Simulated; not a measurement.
Program: an electronic-structure code. Geometries: PBE0-D4/def2-TZVP. ΔE: electronic, gas phase. CCSD(T)/CBS adds triple-zeta CCSD(T) − MP2 to the extrapolated MP2 energy (def2 sets, frozen cores). This one scheme is used for every species. DFT in def2-TZVPP. Each species was taken in one conformer, which may not be the lowest. Close contacts that the SMILES don't draw, and that count in the energies: H···Al 1.92 Å in `B[S][Al]([F])[F]`.

Consider the cleavage of the Al–Si bond: `[F][Al]([F])[SiH3]` + `BS` → `B[S][Al]([F])[F]` + SiH₄.

`[F][Al]([F])[SiH3]`:

Z-matrix (Å, degrees):
```
Si
Al 1 2.431
H 1 1.488 2 109.6
H 1 1.486 2 111.0 3 -120.5
H 1 1.488 2 109.7 3 118.9
F 2 1.644 1 120.8 3 -59.9
F 2 1.643 1 122.2 3 120.1
```

`BS`:

```xyz
5

B     0.402    0.409    0.086
S    -0.953   -0.611    0.573
H     0.808    1.163    0.914
H     0.872    0.337   -1.005
H    -1.128   -1.298   -0.569
```

`B[S][Al]([F])[F]`:

Cartesian coordinates in Å:
```
B 0.255 -0.524 1.095
S -0.664 -1.582 0.035
Al -0.300 0.315 -0.992
F -1.447 1.485 -0.989
F 0.952 0.454 -2.041
H 0.635 -0.762 2.194
H 0.570 0.614 0.698
```

SiH₄:

```xyz
5

Si    0.000    0.000    0.000
H    -1.165   -0.061   -0.918
H     0.148    1.383    0.520
H     1.231   -0.387   -0.735
H    -0.214   -0.935    1.133
```

CCSD(T)/CBS gives -1.01 eV.

Question: Another level gave -0.89 eV. Which?
A. PBE/def2-TZVPP
B. CAM-B3LYP-D4/def2-TZVPP
C. B97M-V/def2-TZVPP
D. LC-ωPBE/def2-TZVPP

Answer: B. CAM-B3LYP-D4 -0.89, PBE -0.82, B97M-V -1.00, LC-ωPBE -0.93 eV.

Largest T1 diagnostic among the species: 0.015.

Leaving LDA and LC-ωPBE aside and taking each functional with its dispersion term where it has one, the values, not all of them listed here, spread over 0.21 eV, from r2SCAN0-D4 to BLYP-D4. LDA lies −0.10 eV from PBE without D4. From PBE to PBE0 (25 % exact exchange), in def2-TZVPP and without D4, ΔE moves by −0.06 eV. In def2-TZVPP, CCSD(T) changes the Hartree–Fock value by −0.13 eV (the triples alone add −0.03 eV) and MP2 changes it by −0.24 eV.

CCSD(T)/CBS has its own doubt, a few kJ/mol and more with outer-core shells, so smaller differences from it don't rank the levels.

Wall-clock times of runs on species here (5 to 7 atoms): BLYP-D4/def2-TZVPP single point (4 runs), 0.5 to 3.1 s each; CAM-B3LYP-D4/def2-TZVPP single point (4 runs), 0.6 to 4.7 s each; LC-wPBE/def2-TZVPP single point, 3.2 s; r2SCAN0-D4/def2-TZVPP single point (4 runs), 1.1 to 6.5 s each; PBE0-D4/def2-TZVP relaxation (4 runs), 2 to 31 s each; PBE0-D4/def2-TZVP vibrational analysis (4 runs), 8 s to 2.1 min each. They ran on 2 threads of AMD EPYC 7R13 or Intel Xeon Platinum 8375C (where recorded). Some hosts were shared, so the times are rough. The program was a development build.
